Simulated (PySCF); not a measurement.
Isomers of C8H11ClO, from PySCF 2.14.0, PBE0-D3(BJ)/def2-SVP geometry optimisation, gas phase. One conformer each, no zero-point energy, no frequencies.

**Question.** Which is lower in electronic energy at this level?
A. `[CH3:1][CH:2]([CH3:3])[C:4]1=[CH:5][CH2:6][C:7]([Cl:8])=[CH:9][O:10]1` with C1–C2–C4–C5 118°: A = 3070, B = 550.6, C = 520.9 MHz, dipole 1.66 D
B. `[CH2:1]=[CH:2][C@@:3]1([Cl:4])[CH2:5][CH2:6][C@@H:7]2[O:8][C@@H:9]2[CH2:10]1` with C1–C2–C3–Cl4 123°, C2–C3–C5–C6 63°, C3–C5–C6–C7 50°, C5–C6–C7–O8 49°, C6–C7–O8–C9 -111°: A = 1748, B = 930.3, C = 836.9 MHz, dipole 2.57 D

**Answer.** A. That is `CC(C)C1=CCC(Cl)=CO1`, 9.8 kcal/mol below the other.

```
                          SMILES                                                                 mapped SMILES      E (Eh)  relative (kcal/mol)  relative (kJ/mol)  dipole (D)
             CC(C)C1=CCC(Cl)=CO1         [CH3:1][CH:2]([CH3:3])[C:4]1=[CH:5][CH2:6][C:7]([Cl:8])=[CH:9][O:10]1  -845.86012                  0.0                0.0        1.66
C=C[C@@]1(Cl)CC[C@@H]2O[C@@H]2C1  [CH2:1]=[CH:2][C@@:3]1([Cl:4])[CH2:5][CH2:6][C@@H:7]2[O:8][C@@H:9]2[CH2:10]1  -845.84451                  9.8               41.0        2.57
```

As drawn, the higher has a three-membered ring, which the lower lacks.

Of two timed runs behind this (PBE0-D3(BJ)/def2-SVP geometry optimisation; inputs of 21 atoms), the shorter needed 1.8 min of wall time and the longer 5 min, on one thread (processor not recorded).
